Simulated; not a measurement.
## Nudged elastic band run: ClGe2H5O

The input (input.yaml):

```yaml
crystal:
  periodic: [false, false, false]
  atoms:
    - { symbol: Ge, position_ang: [0.094333, -0.115661, 0.363179] }
    - { symbol: H, position_ang: [-0.556138, -0.417265, 1.735001] }
    - { symbol: Ge, position_ang: [2.523693, 0.04721, 0.254979] }
    - { symbol: H, position_ang: [3.12812, -1.297533, 0.701179] }
    - { symbol: H, position_ang: [2.93419, 0.34902, -1.196225] }
    - { symbol: H, position_ang: [3.018835, 1.168361, 1.189444] }
    - { symbol: O, position_ang: [-0.536917, 1.421716, -0.290191] }
    - { symbol: H, position_ang: [-1.502154, 1.444075, -0.353059] }
    - { symbol: Cl, position_ang: [-0.561662, -1.753523, -0.949308] }
basis:
  gaussian: { orbitals: def2-SVP }
hamiltonian:
  xc: b3lyp
neb:
  order_check: false
  images: 7
  f_tol: 0.03
  max_iterations: 60
  final_atoms:
    - { symbol: Ge, position_ang: [-0.96730683, -0.25946742, -1.26366441] }
    - { symbol: H, position_ang: [1.56601046, -0.04431282, 0.62854555] }
    - { symbol: Ge, position_ang: [3.10727386, -0.03773781, 0.70052683] }
    - { symbol: H, position_ang: [3.62444034, -1.47417476, 0.50424772] }
    - { symbol: H, position_ang: [3.66293124, 0.87108978, -0.41155239] }
    - { symbol: H, position_ang: [3.54644789, 0.49454504, 2.07634986] }
    - { symbol: O, position_ang: [-1.82125776, 1.2925949, -1.04301552] }
    - { symbol: H, position_ang: [-2.39958922, 1.3408646, -0.2650101] }
    - { symbol: Cl, position_ang: [-1.77664998, -1.3370015, 0.52857145] }
  initial_path:
    images:
      - { positions_ang: [[0.094333, -0.115661, 0.363179], [-0.556138, -0.417265, 1.735001], [2.523693, 0.04721, 0.254979], [3.12812, -1.297533, 0.701179], [2.93419, 0.34902, -1.196225], [3.018835, 1.168361, 1.189444], [-0.536917, 1.421716, -0.290191], [-1.502154, 1.444075, -0.353059], [-0.561662, -1.753523, -0.949308]] }
      - { positions_ang: [[0.07123551, -0.09105878, 0.27227447], [-0.25345158, -0.31891848, 1.7070656], [2.52442854, 0.04199796, 0.346148], [3.10646026, -1.3287234, 0.63149487], [2.84515372, 0.45698032, -1.08048955], [3.1198936, 1.06539977, 1.30507469], [-0.61804945, 1.42051942, -0.36052273], [-1.5802633, 1.37545175, -0.46379855], [-0.6731073, -1.77524857, -0.90224781]] }
      - { positions_ang: [[0.04813803, -0.06645656, 0.18136995], [0.04923484, -0.22057195, 1.67913021], [2.52516408, 0.03678592, 0.437317], [3.08480051, -1.35991379, 0.56181073], [2.75611745, 0.56494065, -0.9647541], [3.2209522, 0.96243853, 1.42070538], [-0.6991819, 1.41932285, -0.43085446], [-1.65837261, 1.30682849, -0.5745381], [-0.78455261, -1.79697413, -0.85518761]] }
      - { positions_ang: [[0.02504054, -0.04185434, 0.09046542], [0.35192126, -0.12222543, 1.65119481], [2.52589963, 0.03157388, 0.528486], [3.06314077, -1.39110419, 0.4921266], [2.66708117, 0.67290097, -0.84901865], [3.3220108, 0.8594773, 1.53633607], [-0.78031435, 1.41812627, -0.50118619], [-1.73648191, 1.23820524, -0.68527765], [-0.89599791, -1.8186997, -0.80812742]] }
      - { positions_ang: [[0.00194305, -0.01725212, -0.0004391], [0.65460769, -0.0238789, 1.62325942], [2.52663517, 0.02636184, 0.61965501], [3.04148103, -1.42229458, 0.42244247], [2.57804489, 0.78086129, -0.7332832], [3.4230694, 0.75651607, 1.65196676], [-0.8614468, 1.4169297, -0.57151792], [-1.81459121, 1.16958199, -0.7960172], [-1.00744321, -1.84042527, -0.76106723]] }
      - { positions_ang: [[-0.24036942, -0.07780595, -0.31624543], [0.88245838, -0.02898738, 1.37458095], [2.67179484, 0.01033692, 0.63987296], [3.18722085, -1.43526463, 0.44289378], [2.84926648, 0.80341841, -0.6528505], [3.45391402, 0.69102331, 1.75806254], [-1.10139954, 1.385846, -0.68939232], [-1.96084071, 1.21240264, -0.66326543], [-1.1997449, -1.71456933, -0.43865756]] }
      - { positions_ang: [[-0.48268189, -0.13835977, -0.63205176], [1.11030907, -0.03409586, 1.12590249], [2.81695451, -0.00568799, 0.66009092], [3.33296068, -1.44823467, 0.4633451], [3.12048807, 0.82597554, -0.5724178], [3.48475864, 0.62553055, 1.86415831], [-1.34135228, 1.3547623, -0.80726672], [-2.10709022, 1.25522329, -0.53051365], [-1.3920466, -1.58871339, -0.11624789]] }
      - { positions_ang: [[-0.72499436, -0.1989136, -0.94785809], [1.33815977, -0.03920434, 0.87722402], [2.96211419, -0.0217129, 0.68030887], [3.47870051, -1.46120472, 0.48379641], [3.39170965, 0.84853266, -0.49198509], [3.51560327, 0.5600378, 1.97025409], [-1.58130502, 1.3236786, -0.92514112], [-2.25333972, 1.29804395, -0.39776187], [-1.58434829, -1.46285745, 0.20616178]] }
      - { positions_ang: [[-0.96730683, -0.25946742, -1.26366441], [1.56601046, -0.04431282, 0.62854555], [3.10727386, -0.03773781, 0.70052683], [3.62444034, -1.47417476, 0.50424772], [3.66293124, 0.87108978, -0.41155239], [3.54644789, 0.49454504, 2.07634986], [-1.82125776, 1.2925949, -1.04301552], [-2.39958922, 1.3408646, -0.2650101], [-1.77664998, -1.3370015, 0.52857145]] }
```

Command:

```bash
$ dft run input.yaml --threads 4 --pin off --max-ram 5120MiB --backend cpu --events-out ev --progress --plain --runs-dir out
```

Output, in part (warnings, iteration lines, the closing report on the highest movable image, with atoms numbered from 0):

```
NEB end point (image 0): max|allowed force component| = 6.737e-3 eV/Å (the criterion of neb.relax_end_points is 1.000e-2)
NEB end point (image 8): max|allowed force component| = 9.712e-3 eV/Å (the criterion of neb.relax_end_points is 1.000e-2)
NEB iter   1: max|band force component| = 1.241e1 eV/Å  barrier→ = 4.7888 eV  barrier← = 4.4453 eV  Δτ_max = 0.1994 Å  (241 SCF iters)
NEB iter   2: max|band force component| = 4.046e0 eV/Å  barrier→ = 3.1499 eV  barrier← = 2.8065 eV  Δτ_max = 0.2000 Å  (213 SCF iters)
NEB iter   3: max|band force component| = 1.997e0 eV/Å  barrier→ = 3.1230 eV  barrier← = 2.7795 eV  Δτ_max = 0.2000 Å  (217 SCF iters)
NEB iter   4: max|band force component| = 2.234e0 eV/Å  barrier→ = 2.4788 eV  barrier← = 2.1354 eV  Δτ_max = 0.0989 Å  (210 SCF iters)
NEB iter   5: max|band force component| = 1.348e0 eV/Å  barrier→ = 2.1482 eV  barrier← = 1.8047 eV  Δτ_max = 0.1014 Å  (200 SCF iters)
NEB iter   6: max|band force component| = 1.000e0 eV/Å  barrier→ = 1.9430 eV  barrier← = 1.5995 eV  Δτ_max = 0.1007 Å  (200 SCF iters)
NEB iter   7: max|band force component| = 7.483e-1 eV/Å  barrier→ = 1.8438 eV  barrier← = 1.5003 eV  Δτ_max = 0.1002 Å  (197 SCF iters)
NEB iter   8: max|band force component| = 5.637e-1 eV/Å  barrier→ = 1.6804 eV  barrier← = 1.3370 eV  Δτ_max = 0.0996 Å  (199 SCF iters)
NEB iter   9: max|band force component| = 1.574e0 eV/Å  barrier→ = 1.6045 eV  barrier← = 1.2611 eV  CI = image 4  Δτ_max = 0.1002 Å  (200 SCF iters)
NEB iter  10: max|band force component| = 1.306e0 eV/Å  barrier→ = 1.7183 eV  barrier← = 1.3748 eV  CI = image 4  Δτ_max = 0.1989 Å  (196 SCF iters)
NEB iter  11: max|band force component| = 2.440e0 eV/Å  barrier→ = 1.8326 eV  barrier← = 1.4891 eV  CI = image 4  Δτ_max = 0.2000 Å  (204 SCF iters)
NEB iter  12: max|band force component| = 2.822e0 eV/Å  barrier→ = 2.4333 eV  barrier← = 2.0898 eV  CI = image 4  Δτ_max = 0.2000 Å  (201 SCF iters)
NEB iter  13: max|band force component| = 1.457e0 eV/Å  barrier→ = 2.1686 eV  barrier← = 1.8252 eV  CI = image 4  Δτ_max = 0.1344 Å  (205 SCF iters)
NEB iter  14: max|band force component| = 7.706e-1 eV/Å  barrier→ = 2.1677 eV  barrier← = 1.8242 eV  CI = image 4  Δτ_max = 0.1316 Å  (199 SCF iters)
NEB iter  15: max|band force component| = 2.661e-1 eV/Å  barrier→ = 2.1424 eV  barrier← = 1.7989 eV  CI = image 4  Δτ_max = 0.1134 Å  (190 SCF iters)
NEB iter  16: max|band force component| = 1.891e-1 eV/Å  barrier→ = 2.1349 eV  barrier← = 1.7914 eV  CI = image 4  Δτ_max = 0.1990 Å  (188 SCF iters)
NEB iter  17: max|band force component| = 4.874e-1 eV/Å  barrier→ = 2.1314 eV  barrier← = 1.7880 eV  CI = image 4  Δτ_max = 0.0857 Å  (190 SCF iters)
NEB iter  18: max|band force component| = 1.671e-1 eV/Å  barrier→ = 2.1296 eV  barrier← = 1.7861 eV  CI = image 4  Δτ_max = 0.0977 Å  (192 SCF iters)
NEB iter  19: max|band force component| = 1.001e-1 eV/Å  barrier→ = 2.1285 eV  barrier← = 1.7851 eV  CI = image 4  Δτ_max = 0.0913 Å  (188 SCF iters)
NEB iter  20: max|band force component| = 8.491e-2 eV/Å  barrier→ = 2.1275 eV  barrier← = 1.7840 eV  CI = image 4  Δτ_max = 0.0618 Å  (190 SCF iters)
NEB iter  21: max|band force component| = 5.882e-2 eV/Å  barrier→ = 2.1267 eV  barrier← = 1.7832 eV  CI = image 4  Δτ_max = 0.0391 Å  (186 SCF iters)
NEB iter  22: max|band force component| = 4.167e-2 eV/Å  barrier→ = 2.1263 eV  barrier← = 1.7829 eV  CI = image 4  Δτ_max = 0.0494 Å  (184 SCF iters)
NEB iter  23: max|band force component| = 3.652e-2 eV/Å  barrier→ = 2.1262 eV  barrier← = 1.7828 eV  CI = image 4  Δτ_max = 0.0247 Å  (182 SCF iters)
NEB iter  24: max|band force component| = 5.098e-2 eV/Å  barrier→ = 2.1261 eV  barrier← = 1.7827 eV  CI = image 4  Δτ_max = 0.0124 Å  (177 SCF iters)
NEB iter  25: max|band force component| = 5.234e-2 eV/Å  barrier→ = 2.1260 eV  barrier← = 1.7826 eV  CI = image 4  Δτ_max = 0.0124 Å  (178 SCF iters)
NEB iter  26: max|band force component| = 5.421e-2 eV/Å  barrier→ = 2.1260 eV  barrier← = 1.7825 eV  CI = image 4  Δτ_max = 0.0062 Å  (180 SCF iters)
NEB iter  27: max|band force component| = 4.850e-2 eV/Å  barrier→ = 2.1259 eV  barrier← = 1.7825 eV  CI = image 4  Δτ_max = 0.0062 Å  (165 SCF iters)
NEB iter  28: max|band force component| = 2.560e-2 eV/Å  barrier→ = 2.1259 eV  barrier← = 1.7824 eV  CI = image 4  Δτ_max = 0.0000 Å  (365 SCF iters)
Total energy: -127670.47951136 eV, -4691.8035838834 hartree
Atom 0 at     0.217751     0.055938    -0.692244 Å, force    -0.000334    -0.003187    -0.000506 eV/Å
Atom 1 at     0.646138    -0.214131     1.012649 Å, force     0.001469     0.003384     0.001229 eV/Å
Atom 2 at     2.474855     0.083877     0.421292 Å, force    -0.001301    -0.005456     0.001602 eV/Å
Atom 3 at     2.782909    -1.367762     0.817559 Å, force     0.002371    -0.000117     0.000630 eV/Å
Atom 4 at     3.438221     0.526956    -0.715902 Å, force     0.001662     0.000568    -0.001905 eV/Å
Atom 5 at     2.559516     1.121903     1.554444 Å, force    -0.002678     0.000615    -0.000392 eV/Å
Atom 6 at    -0.964130     1.373032    -0.397805 Å, force    -0.003693     0.008277    -0.000102 eV/Å
Atom 7 at    -1.679533     1.103677     0.197079 Å, force     0.002037    -0.004665     0.000246 eV/Å
Atom 8 at    -0.933427    -1.837090    -0.742075 Å, force     0.000467     0.000582    -0.000803 eV/Å
Dipole moment:     0.411938     0.104619     0.293893 e Å
```

The run converged. Neighbouring images differ by up to 1.5 eV, so the band resolves the path poorly. A vibrational analysis at the climbing image gives one clearly imaginary mode, 492i cm⁻¹: a first-order saddle point. The orbitals stay closed-shell, which can raise the energy where a bond breaks towards radicals; this wasn't checked here.

Final band (atoms are numbered from 1 in the order of the input):

| image | path coordinate (Å) | energy (kcal/mol) | Ge1–H2 (Å) | Ge1–Ge3 (Å) | H2–Ge3 (Å) |
| --- | --- | --- | --- | --- | --- |
| 0 | 0.00 | 0.0 | 1.55 | 2.44 | 3.45 |
| 1 | 0.63 | 1.8 | 1.55 | 2.44 | 3.23 |
| 2 | 1.25 | 8.0 | 1.54 | 2.43 | 2.91 |
| 3 | 1.88 | 25.3 | 1.55 | 2.43 | 2.44 |
| 4 | 2.51 | 49.0 | 1.78 | 2.52 | 1.94 |
| 5 | 3.53 | 13.9 | 2.29 | 3.26 | 1.56 |
| 6 | 4.55 | 8.3 | 3.01 | 4.10 | 1.54 |
| 7 | 5.57 | 8.1 | 3.11 | 4.24 | 1.54 |
| 8 | 6.60 | 7.9 | 3.17 | 4.53 | 1.54 |

Time of the run: 7.6 min on 4 threads of Arm Neoverse V1 (shared host), peak memory 0.36 GiB.
